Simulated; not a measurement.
# Nudged elastic band run: BClFH3O2

input.yaml

```yaml
crystal:
  periodic: [false, false, false]
  atoms:
    - { symbol: B, position_ang: [-0.050057, -0.564356, -0.201941] }
    - { symbol: Cl, position_ang: [0.04739, -0.643584, 1.61491] }
    - { symbol: O, position_ang: [1.070852, -0.60047, -0.919262] }
    - { symbol: H, position_ang: [1.878458, -0.636014, -0.433397] }
    - { symbol: O, position_ang: [-1.242004, -0.504723, -0.791574] }
    - { symbol: H, position_ang: [-1.991513, -0.47308, -0.219926] }
    - { symbol: F, position_ang: [0.092185, 2.48627, 0.899543] }
    - { symbol: H, position_ang: [0.11379, 1.866057, 1.555947] }
basis:
  gaussian: { orbitals: def2-SVP }
hamiltonian:
  xc: hf
neb:
  order_check: false
  images: 9
  f_tol: 0.05
  max_iterations: 43
  final_atoms:
    - { symbol: B, position_ang: [-0.02060291, 0.34836801, -0.47233272] }
    - { symbol: Cl, position_ang: [0.11521166, 0.29684584, 3.18421147] }
    - { symbol: O, position_ang: [1.14019711, -0.24150325, -0.80640677] }
    - { symbol: H, position_ang: [1.10091463, -1.10752865, -1.17520864] }
    - { symbol: O, position_ang: [-1.25574333, -0.15434425, -0.64180673] }
    - { symbol: H, position_ang: [-1.32980782, -1.02056616, -1.00458207] }
    - { symbol: F, position_ang: [0.0597636, 1.55123669, 0.07262902] }
    - { symbol: H, position_ang: [0.10916807, 1.25759178, 2.34779643] }
  initial_path:
    images:
      - { positions_ang: [[-0.050057, -0.564356, -0.201941], [0.04739, -0.643584, 1.61491], [1.070852, -0.60047, -0.919262], [1.878458, -0.636014, -0.433397], [-1.242004, -0.504723, -0.791574], [-1.991513, -0.47308, -0.219926], [0.092185, 2.48627, 0.899543], [0.11379, 1.866057, 1.555947]] }
      - { positions_ang: [[-0.04039189, -0.4526635, -0.16081534], [0.03939697, -0.50224762, 1.73444623], [1.09996085, -0.48798696, -0.87655108], [1.80431575, -0.70816845, -0.51310712], [-1.23874338, -0.40732827, -0.77250294], [-1.94150024, -0.54911613, -0.26781711], [0.09085937, 2.29786548, 0.81282698], [0.10520358, 1.73974546, 1.54782038]] }
      - { positions_ang: [[-0.03072677, -0.34097101, -0.11968968], [0.03140394, -0.36091124, 1.85398247], [1.1290697, -0.37550393, -0.83384016], [1.7301735, -0.7803229, -0.59281723], [-1.23548276, -0.30993355, -0.75343188], [-1.89148749, -0.62515226, -0.31570822], [0.08953373, 2.10946095, 0.72611095], [0.09661716, 1.61343392, 1.53969376]] }
      - { positions_ang: [[-0.02106166, -0.22927851, -0.07856403], [0.02341091, -0.21957486, 1.9735187], [1.15817855, -0.26302089, -0.79112924], [1.65603125, -0.85247735, -0.67252735], [-1.23222214, -0.21253882, -0.73436081], [-1.84147473, -0.70118838, -0.36359934], [0.0882081, 1.92105643, 0.63939493], [0.08803074, 1.48712238, 1.53156714]] }
      - { positions_ang: [[-0.01139655, -0.11758601, -0.03743837], [0.01541788, -0.07823847, 2.09305493], [1.1872874, -0.15053785, -0.74841832], [1.581889, -0.9246318, -0.75223747], [-1.22896153, -0.1151441, -0.71528975], [-1.79146198, -0.77722451, -0.41149045], [0.08688246, 1.7326519, 0.5526789], [0.07944431, 1.36081085, 1.52344052]] }
      - { positions_ang: [[-0.00173143, -0.00589352, 0.00368729], [0.00742485, 0.06309791, 2.21259117], [1.21639624, -0.03805482, -0.7057074], [1.50774675, -0.99678625, -0.83194758], [-1.22570091, -0.01774937, -0.69621869], [-1.74144922, -0.85326064, -0.45938156], [0.08555683, 1.54424738, 0.46596288], [0.07085789, 1.23449931, 1.5153139]] }
      - { positions_ang: [[-0.00550573, 0.06495879, -0.09151671], [0.02898221, 0.10984749, 2.40691523], [1.20115642, -0.0787445, -0.72584727], [1.42638032, -1.01893473, -0.9005998], [-1.23170939, -0.04506835, -0.6853363], [-1.65912094, -0.88672175, -0.56842166], [0.08039818, 1.54564524, 0.3872961], [0.07851993, 1.2391178, 1.68181041]] }
      - { positions_ang: [[-0.00928002, 0.13581109, -0.18672071], [0.05053957, 0.15659708, 2.60123929], [1.18591659, -0.11943419, -0.74598714], [1.3450139, -1.04108321, -0.96925201], [-1.23771788, -0.07238732, -0.6744539], [-1.57679266, -0.92018285, -0.67746177], [0.07523954, 1.5470431, 0.30862933], [0.08618196, 1.2437363, 1.84830691]] }
      - { positions_ang: [[-0.01305432, 0.2066634, -0.28192472], [0.07209694, 0.20334667, 2.79556335], [1.17067676, -0.16012388, -0.76612702], [1.26364748, -1.06323169, -1.03790422], [-1.24372636, -0.0997063, -0.66357151], [-1.49446438, -0.95364396, -0.78650187], [0.07008089, 1.54844097, 0.22996256], [0.093844, 1.24835479, 2.01480342]] }
      - { positions_ang: [[-0.01682861, 0.2775157, -0.37712872], [0.0936543, 0.25009626, 2.98988741], [1.15543693, -0.20081356, -0.78626689], [1.18228105, -1.08538017, -1.10655643], [-1.24973485, -0.12702527, -0.65268912], [-1.4121361, -0.98710506, -0.89554197], [0.06492225, 1.54983883, 0.15129579], [0.10150604, 1.25297328, 2.18129992]] }
      - { positions_ang: [[-0.02060291, 0.34836801, -0.47233272], [0.11521166, 0.29684584, 3.18421147], [1.14019711, -0.24150325, -0.80640677], [1.10091463, -1.10752865, -1.17520864], [-1.25574333, -0.15434425, -0.64180673], [-1.32980782, -1.02056616, -1.00458207], [0.0597636, 1.55123669, 0.07262902], [0.10916807, 1.25759178, 2.34779643]] }
```

Run as:

```bash
$ dft run input.yaml --threads 1 --pin off --max-ram 2048MiB --backend cpu --events-out ev --progress --plain --runs-dir out
```

Output, in part (warnings, iteration lines):

```
NEB end point (image 0): max|allowed force component| = 7.326e-3 eV/Å (the criterion of neb.relax_end_points is 1.000e-2)
NEB end point (image 10): max|allowed force component| = 1.899e-2 eV/Å (the criterion of neb.relax_end_points is 1.000e-2)
NEB iter   1: max|band force component| = 1.839e1 eV/Å  barrier→ = 3.5565 eV  barrier← = 4.1850 eV  Δτ_max = 0.2000 Å  (392 SCF iters)
NEB iter   2: max|band force component| = 2.924e0 eV/Å  barrier→ = 2.0241 eV  barrier← = 2.6525 eV  Δτ_max = 0.1873 Å  (293 SCF iters)
NEB iter   3: max|band force component| = 1.860e0 eV/Å  barrier→ = 1.5869 eV  barrier← = 2.2153 eV  Δτ_max = 0.2000 Å  (296 SCF iters)
NEB iter   4: max|band force component| = 1.335e0 eV/Å  barrier→ = 1.4967 eV  barrier← = 2.1251 eV  Δτ_max = 0.1932 Å  (296 SCF iters)
NEB iter   5: max|band force component| = 6.977e-1 eV/Å  barrier→ = 1.3324 eV  barrier← = 1.9608 eV  Δτ_max = 0.1957 Å  (297 SCF iters)
NEB iter   6: max|band force component| = 1.088e0 eV/Å  barrier→ = 1.5353 eV  barrier← = 2.1638 eV  Δτ_max = 0.0999 Å  (294 SCF iters)
NEB iter   7: max|band force component| = 3.721e0 eV/Å  barrier→ = 1.5034 eV  barrier← = 2.1318 eV  Δτ_max = 0.0504 Å  (300 SCF iters)
NEB iter   8: max|band force component| = 1.297e0 eV/Å  barrier→ = 1.4547 eV  barrier← = 2.0831 eV  Δτ_max = 0.1009 Å  (306 SCF iters)
NEB iter   9: max|band force component| = 7.870e-1 eV/Å  barrier→ = 1.3995 eV  barrier← = 2.0279 eV  Δτ_max = 0.0992 Å  (301 SCF iters)
NEB iter  10: max|band force component| = 6.997e-1 eV/Å  barrier→ = 1.2452 eV  barrier← = 1.8737 eV  Δτ_max = 0.1002 Å  (296 SCF iters)
NEB iter  11: max|band force component| = 1.250e0 eV/Å  barrier→ = 1.0647 eV  barrier← = 1.6932 eV  Δτ_max = 0.0506 Å  (299 SCF iters)
NEB iter  12: max|band force component| = 9.279e-1 eV/Å  barrier→ = 0.9823 eV  barrier← = 1.6108 eV  Δτ_max = 0.0506 Å  (302 SCF iters)
NEB iter  13: max|band force component| = 9.615e-1 eV/Å  barrier→ = 0.8887 eV  barrier← = 1.5171 eV  Δτ_max = 0.0252 Å  (309 SCF iters)
NEB iter  14: max|band force component| = 7.216e-1 eV/Å  barrier→ = 0.8568 eV  barrier← = 1.4852 eV  Δτ_max = 0.0252 Å  (309 SCF iters)
NEB iter  15: max|band force component| = 1.842e0 eV/Å  barrier→ = 0.7962 eV  barrier← = 1.4247 eV  CI = image 5  Δτ_max = 0.0504 Å  (308 SCF iters)
NEB iter  16: max|band force component| = 1.604e0 eV/Å  barrier→ = 0.9150 eV  barrier← = 1.5435 eV  CI = image 5  Δτ_max = 0.1015 Å  (308 SCF iters)
NEB iter  17: max|band force component| = 1.296e0 eV/Å  barrier→ = 1.2897 eV  barrier← = 1.9182 eV  CI = image 5  Δτ_max = 0.2000 Å  (301 SCF iters)
NEB iter  18: max|band force component| = 2.101e0 eV/Å  barrier→ = 1.5360 eV  barrier← = 2.1645 eV  CI = image 5  Δτ_max = 0.1018 Å  (301 SCF iters)
NEB iter  19: max|band force component| = 1.101e0 eV/Å  barrier→ = 1.4872 eV  barrier← = 2.1156 eV  CI = image 5  Δτ_max = 0.1007 Å  (301 SCF iters)
NEB iter  20: max|band force component| = 7.700e-1 eV/Å  barrier→ = 1.4488 eV  barrier← = 2.0772 eV  CI = image 5  Δτ_max = 0.0992 Å  (301 SCF iters)
NEB iter  21: max|band force component| = 5.654e-1 eV/Å  barrier→ = 1.4254 eV  barrier← = 2.0538 eV  CI = image 5  Δτ_max = 0.1013 Å  (302 SCF iters)
NEB iter  22: max|band force component| = 4.264e-1 eV/Å  barrier→ = 1.4116 eV  barrier← = 2.0400 eV  CI = image 5  Δτ_max = 0.0997 Å  (305 SCF iters)
NEB iter  23: max|band force component| = 5.791e-1 eV/Å  barrier→ = 1.3987 eV  barrier← = 2.0272 eV  CI = image 5  Δτ_max = 0.0504 Å  (304 SCF iters)
NEB iter  24: max|band force component| = 4.639e-1 eV/Å  barrier→ = 1.3924 eV  barrier← = 2.0209 eV  CI = image 5  Δτ_max = 0.0502 Å  (312 SCF iters)
NEB iter  25: max|band force component| = 1.939e-1 eV/Å  barrier→ = 1.3910 eV  barrier← = 2.0195 eV  CI = image 5  Δτ_max = 0.0984 Å  (311 SCF iters)
NEB iter  26: max|band force component| = 1.953e-1 eV/Å  barrier→ = 1.3904 eV  barrier← = 2.0189 eV  CI = image 5  Δτ_max = 0.0502 Å  (311 SCF iters)
NEB iter  27: max|band force component| = 1.558e-1 eV/Å  barrier→ = 1.3900 eV  barrier← = 2.0185 eV  CI = image 5  Δτ_max = 0.0500 Å  (315 SCF iters)
NEB iter  28: max|band force component| = 1.589e-1 eV/Å  barrier→ = 1.3898 eV  barrier← = 2.0183 eV  CI = image 5  Δτ_max = 0.0251 Å  (313 SCF iters)
NEB iter  29: max|band force component| = 2.492e-1 eV/Å  barrier→ = 1.3898 eV  barrier← = 2.0182 eV  CI = image 5  Δτ_max = 0.0125 Å  (314 SCF iters)
NEB iter  30: max|band force component| = 1.390e-1 eV/Å  barrier→ = 1.3897 eV  barrier← = 2.0182 eV  CI = image 5  Δτ_max = 0.0125 Å  (319 SCF iters)
NEB iter  31: max|band force component| = 7.251e-2 eV/Å  barrier→ = 1.3897 eV  barrier← = 2.0182 eV  CI = image 5  Δτ_max = 0.0250 Å  (319 SCF iters)
NEB iter  32: max|band force component| = 7.857e-2 eV/Å  barrier→ = 1.3897 eV  barrier← = 2.0182 eV  CI = image 5  Δτ_max = 0.0501 Å  (317 SCF iters)
NEB iter  33: max|band force component| = 1.924e-1 eV/Å  barrier→ = 1.3897 eV  barrier← = 2.0182 eV  CI = image 5  Δτ_max = 0.0252 Å  (316 SCF iters)
NEB iter  34: max|band force component| = 9.450e-2 eV/Å  barrier→ = 1.3897 eV  barrier← = 2.0182 eV  CI = image 5  Δτ_max = 0.0497 Å  (316 SCF iters)
NEB iter  35: max|band force component| = 5.833e-1 eV/Å  barrier→ = 1.3897 eV  barrier← = 2.0182 eV  CI = image 5  Δτ_max = 0.0250 Å  (316 SCF iters)
NEB iter  36: max|band force component| = 1.079e-1 eV/Å  barrier→ = 1.3897 eV  barrier← = 2.0182 eV  CI = image 5  Δτ_max = 0.0497 Å  (306 SCF iters)
NEB iter  37: max|band force component| = 1.447e-1 eV/Å  barrier→ = 1.3897 eV  barrier← = 2.0182 eV  CI = image 5  Δτ_max = 0.0250 Å  (306 SCF iters)
NEB iter  38: max|band force component| = 7.062e-2 eV/Å  barrier→ = 1.3897 eV  barrier← = 2.0182 eV  CI = image 5  Δτ_max = 0.0500 Å  (305 SCF iters)
NEB iter  39: max|band force component| = 9.128e-2 eV/Å  barrier→ = 1.3897 eV  barrier← = 2.0182 eV  CI = image 5  Δτ_max = 0.0251 Å  (304 SCF iters)
NEB iter  40: max|band force component| = 8.404e-2 eV/Å  barrier→ = 1.3897 eV  barrier← = 2.0182 eV  CI = image 5  Δτ_max = 0.0250 Å  (307 SCF iters)
NEB iter  41: max|band force component| = 7.416e-2 eV/Å  barrier→ = 1.3897 eV  barrier← = 2.0182 eV  CI = image 5  Δτ_max = 0.0234 Å  (305 SCF iters)
NEB iter  42: max|band force component| = 7.016e-2 eV/Å  barrier→ = 1.3897 eV  barrier← = 2.0182 eV  CI = image 5  Δτ_max = 0.0489 Å  (310 SCF iters)
NEB iter  43: max|band force component| = 5.954e-2 eV/Å  barrier→ = 1.3897 eV  barrier← = 2.0182 eV  CI = image 5  Δτ_max = 0.1000 Å  (303 SCF iters)
Error: NEB band did not converge after 43 iterations: max|band force component| = 5.95e-2 eV/Å (threshold 5.0e-2); raise `neb.max_iterations` in a new run, which can start from the last band evaluated (`neb.initial_path`, with `crystal.atoms` and `neb.final_atoms` set to its first and last images), …
```

It did not converge within its limit. The band didn't meet its force threshold, so its energies are provisional: the largest band force was still 0.06 eV/Å, and over the last iterations the top stayed at 1.39 eV. Inner images lie below an end point, which means an intermediate or an end that isn't the lowest structure nearby. The orbitals stay closed-shell, which can raise the energy where a bond breaks towards radicals; this wasn't checked here.

Final band (atoms are numbered from 1 in the order of the input):

```json
{"image": "0", "path coordinate (Å)": "0.00", "energy (kJ/mol)": "0.0", "B1–Cl2 (Å)": "1.82", "F7–H8 (Å)": "0.90", "B1–F7 (Å)": "3.25"}
{"image": "1", "path coordinate (Å)": "1.56", "energy (kJ/mol)": "-2.5", "B1–Cl2 (Å)": "1.82", "F7–H8 (Å)": "0.90", "B1–F7 (Å)": "3.29"}
{"image": "2", "path coordinate (Å)": "3.11", "energy (kJ/mol)": "21.5", "B1–Cl2 (Å)": "1.82", "F7–H8 (Å)": "0.91", "B1–F7 (Å)": "3.42"}
{"image": "3", "path coordinate (Å)": "4.68", "energy (kJ/mol)": "-7.9", "B1–Cl2 (Å)": "1.80", "F7–H8 (Å)": "0.90", "B1–F7 (Å)": "3.25"}
{"image": "4", "path coordinate (Å)": "6.24", "energy (kJ/mol)": "-6.2", "B1–Cl2 (Å)": "1.80", "F7–H8 (Å)": "0.90", "B1–F7 (Å)": "3.02"}
{"image": "5", "path coordinate (Å)": "7.80", "energy (kJ/mol)": "134.1", "B1–Cl2 (Å)": "2.28", "F7–H8 (Å)": "1.03", "B1–F7 (Å)": "1.58"}
{"image": "6", "path coordinate (Å)": "8.79", "energy (kJ/mol)": "-64.2", "B1–Cl2 (Å)": "3.04", "F7–H8 (Å)": "1.97", "B1–F7 (Å)": "1.34"}
{"image": "7", "path coordinate (Å)": "9.78", "energy (kJ/mol)": "-77.4", "B1–Cl2 (Å)": "3.74", "F7–H8 (Å)": "2.33", "B1–F7 (Å)": "1.33"}
{"image": "8", "path coordinate (Å)": "10.77", "energy (kJ/mol)": "-59.6", "B1–Cl2 (Å)": "4.06", "F7–H8 (Å)": "2.20", "B1–F7 (Å)": "1.33"}
{"image": "9", "path coordinate (Å)": "11.76", "energy (kJ/mol)": "-59.5", "B1–Cl2 (Å)": "3.97", "F7–H8 (Å)": "2.24", "B1–F7 (Å)": "1.32"}
{"image": "10", "path coordinate (Å)": "12.76", "energy (kJ/mol)": "-60.6", "B1–Cl2 (Å)": "3.66", "F7–H8 (Å)": "2.29", "B1–F7 (Å)": "1.32"}
```

Time of the run: 13 min on 1 thread of AMD EPYC 7R43 64-Core Processor (Zen 3), with other jobs on the host, peak memory 0.19 GiB.
